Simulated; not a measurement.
The numbers below are computed, except where a source is named.
Bh4+, configuration [Rn] 5f14 6d3. Level of theory: scalar-relativistic Kohn-Sham, r2SCAN, spin-polarised, spherical densities, finite nucleus; open shells are filled with parallel spins first (spin-orbit coupling, left out, can overturn this in heavy ions); meta-GGA in the generalised Kohn-Sham scheme; Fermi nuclear charge, rms radius 5.97 fm (estimated from 0.836 A^(1/3) + 0.57 fm) (a radial shooting solver on a logarithmic mesh with Libxc functionals).

Normalised radial functions P(r) = r R(r), r in bohr:

```
   r/bohr * 5f up, o 6d down (the largest magnitude, 1.21, reaches the edge; | marks zero, & curves that meet)
0.0005483                             &
0.0006333                             &
0.0007372                             &
0.0008582                             &
0.0009912                             &
 0.001154                             &
 0.001343                             &
 0.001564                             &
 0.001806                             &
 0.002103                             &
 0.002448                             &
 0.002827                             &
 0.003291                             &
 0.003831                             &
 0.004424                             &
 0.005151                             &
 0.005996                             &
 0.006981                             &
 0.008062                             &
 0.009385                             &
  0.01093                             &
  0.01262                             &
  0.01469                             &
   0.0171                             *o
  0.01975                             *o
  0.02299                             *o
  0.02677                             * o
  0.03116                             * o
  0.03599                             |* o
  0.04189                             |* o
  0.04877                             | * o
  0.05632                             | * o
  0.06557                             |  * o
  0.07633                             |    &
  0.08816                             |   o  *
   0.1026                             |  o     *
   0.1195                             |o         *
   0.1391                           o |            *
   0.1606                         o   |              *
    0.187                       o     |              *
   0.2177                       o     |             *
   0.2514                        o    |         *
   0.2927                          o  |    *
   0.3407                           * |o
   0.3935                   *         |    o
   0.4581            *                |        o
   0.5333      *                      |        o
   0.6209  *                          |      o
    0.717  *                          |  o
   0.8347    *                     o  |
   0.9718        *           o        |
    1.122            *  o             |
    1.307           o    *            |
    1.521          o         *        |
    1.757           o           *     |
    2.045             o            *  |
    2.381                o          * |
    2.771                    o       *|
    3.201                       o     *
    3.726                          o  *
    4.338                           o *
     5.01                            o*
    5.832                             &
```

5f up: eigenvalue -78.955 eV, 1 radial node at r = 0.326 bohr, <r> = 0.828 bohr, 90 % of the charge inside 1.27 bohr. 6d down (empty): eigenvalue -39.929 eV, 3 radial nodes at r = 0.126, 0.324, 0.780 bohr, <r> = 1.79 bohr, 90 % of the charge inside 2.64 bohr.

The calculation behind this took 0.4 s (wall time) on one thread (processor not recorded).
